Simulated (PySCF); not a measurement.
**Working out the excitation energy of Po**

Po [Xe] 4f14 5d10 6s2 6p4 (3P) → Po [Xe] 4f14 5d10 6s1 6p5 (3P). All numbers are calculated (PySCF 2.14, a scalar-relativistic core potential, in aug-cc-pVTZ-PP with ECP60MDF (6s5p4d2f, 55 functions)). Frozen: 5s2 5p6 5d10. Energies in hartree (1 hartree = 27.21139 eV):

```tsv
part	Po (lower)	Po (upper)
UHF	-236.726160	-236.288006
MP2 opposite-spin	-0.057100	-0.083999
MP2 same-spin	-0.017405	-0.018942
```

What does Hartree-Fock give?

(-236.288006) − (-236.726160) = 0.438154 hartree = 11.923 eV.

What do MP2 and SCS-MP2 (6/5 opposite-spin, 1/3 same-spin) give?

The opposite-spin parts differ by -0.732 eV and the same-spin parts by -0.042 eV. MP2: 11.923 + (-0.732) + (-0.042) = 11.149 eV. SCS-MP2: 11.923 + 1.2 × (-0.732) + (-0.042)/3 = 11.031 eV.

The upper state lies above the first ionisation limit, where it may autoionise and the basis confines it.
